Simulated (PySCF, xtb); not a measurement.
C3H8OSi2, SMILES [Si@@H]1(OC)C=C[SiH2]1. Other conformers were not sampled.

Harmonic wavenumbers (cm⁻¹) from GFN2-xTB (xtb) at its own minimum, in rising order: 64, 94, 102, 160, 233, 286, 381, 420, 459, 490, 530, 628, 669, 711, 729, 739, 785, 821, 937, 1078, 1119, 1128, 1145, 1264, 1414, 1485, 1489, 1559, 2121, 2178, 2193, 2946, 2959, 2988, 3011, 3037.

Q: What does B3LYP-D3(BJ)/def2-SVP (PySCF) give at its own minimum? (Estimate from the structure and the level; the computed values follow.)

A: 46, 99, 108, 164, 241, 300, 411, 448, 517, 592, 662, 676, 731, 762, 778, 786, 869, 959, 1028, 1058, 1145, 1176, 1209, 1279, 1470, 1476, 1481, 1542, 2169, 2198, 2208, 2984, 3052, 3098, 3114, 3135. Paired by order, the mean absolute difference is 49 cm⁻¹ and the zero-point energies are 60.5 and 62.9 kcal/mol.
